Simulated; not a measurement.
AlH2(OEt) (C₂H₇AlO), 11 atoms. Hardware: 2 threads of AMD EPYC 7R13 on a shared host.

Correlated methods freeze 8 core orbitals.

Task: How many basis functions does each of these runs have, and roughly what does it cost? PBE0-D4/def2-TZVP, charge 0 singlet, energy, from earlier orbitals; LC-ωPBE (ω = 0.20 bohr⁻¹)/def2-TZVP, charge 0 singlet, energy, from earlier orbitals; revPBE-D4/def2-TZVP, charge 0 singlet, energy, from earlier orbitals; B2PLYP/def2-TZVP, charge 0 singlet, energy, from earlier orbitals; MP2/def2-TZVP, charge 0 singlet, energy, from earlier orbitals; LC-ωPBE/def2-TZVP, charge 0 singlet, energy, from earlier orbitals; LC-ωPBE (ω = 0.10 bohr⁻¹)/def2-TZVP, charge 1 doublet at the geometry of the charge 0 singlet, energy, from earlier orbitals; PBE-QIDH/def2-TZVP, charge 0 singlet, energy, from earlier orbitals; LC-ωPBE (ω = 0.30 bohr⁻¹)/def2-TZVP, charge 0 singlet, energy, from earlier orbitals; PBE0-D4/def2-TZVP, charge 0 triplet at the geometry of the charge 0 singlet, energy; r2SCAN-D4/def2-TZVP, charge 0 triplet at the geometry of the charge 0 singlet, energy, from earlier orbitals; HF/STO-3G, charge 0 singlet, energy.

Result: Other jobs shared the machine, so times can vary by a factor of up to 3. A dash marks memory too small to be measured apart from the calling script's.

```csv
run,functions,fitting or Cholesky vectors,wall time,peak host memory (GiB)
"HF/STO-3G, charge 0 singlet, energy",31,404,0.16 s,–
"revPBE-D4/def2-TZVP, charge 0 singlet, energy, from earlier orbitals",172,1078,1.5 s,–
"LC-ωPBE (ω = 0.20 bohr⁻¹)/def2-TZVP, charge 0 singlet, energy, from earlier orbitals",172,1078,1.9 s,–
"MP2/def2-TZVP, charge 0 singlet, energy, from earlier orbitals",172,1180,2 s,–
"LC-ωPBE/def2-TZVP, charge 0 singlet, energy, from earlier orbitals",172,1078,2 s,–
"LC-ωPBE (ω = 0.30 bohr⁻¹)/def2-TZVP, charge 0 singlet, energy, from earlier orbitals",172,1078,2 s,–
"PBE0-D4/def2-TZVP, charge 0 singlet, energy, from earlier orbitals",172,1098,2 s,–
"B2PLYP/def2-TZVP, charge 0 singlet, energy, from earlier orbitals",172,1180,3.4 s,–
"PBE-QIDH/def2-TZVP, charge 0 singlet, energy, from earlier orbitals",172,1180,3.5 s,–
"LC-ωPBE (ω = 0.10 bohr⁻¹)/def2-TZVP, charge 1 doublet at the geometry of the charge 0 singlet, energy, from earlier orbitals",172,1078,4.5 s,–
"PBE0-D4/def2-TZVP, charge 0 triplet at the geometry of the charge 0 singlet, energy",172,1098,4.6 s,–
"r2SCAN-D4/def2-TZVP, charge 0 triplet at the geometry of the charge 0 singlet, energy, from earlier orbitals",172,1078,6 s,–
```
